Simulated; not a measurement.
`C[O][W]([OH])([OH])([O]C)([O]C)[O]C`. Total charge 0; spin multiplicity 1. Correlated methods include outer-core shells of W, which these sets cover unevenly. W takes the def2 core potential.

```xyz
25

C     2.605    0.204   -0.795
O     1.326   -0.322   -0.945
W    -0.304   -0.068    0.020
O    -1.981    0.263    0.920
O     0.811    0.242    1.582
O    -0.182    1.806   -0.151
C    -0.240    2.867    0.745
O    -0.532   -1.811    0.680
C    -1.011   -2.353    1.868
O    -1.096   -0.449   -1.633
C    -0.771   -0.916   -2.900
H     3.317   -0.394   -1.371
H     2.633    1.236   -1.166
H     2.903    0.214    0.260
H    -2.351    1.143    0.999
H     1.126   -0.514    2.079
H     0.378    2.654    1.624
H     0.119    3.775    0.253
H    -1.272    3.049    1.077
H    -1.940   -1.851    2.158
H    -1.195   -3.421    1.727
H    -0.282   -2.231    2.680
H    -1.255   -0.292   -3.656
H    -1.120   -1.947   -3.018
H     0.316   -0.884   -3.039
```

Problem. Give the diagnostics of a CCSD(T)/def2-TZVPP run (frozen core, the Gaussian-basis code of the program). (An estimate is asked.)

Solution. The program gave: T1 = 0.0205, largest single amplitude 0.055, largest double 0.016, (T) share of the correlation energy 4.5 %, 13 CCSD cycles. The RHF solution is stable towards an unrestricted one. T1 lies over the customary mark of 0.02 for closed shells; compounds of d metals often pass it without a breakdown.
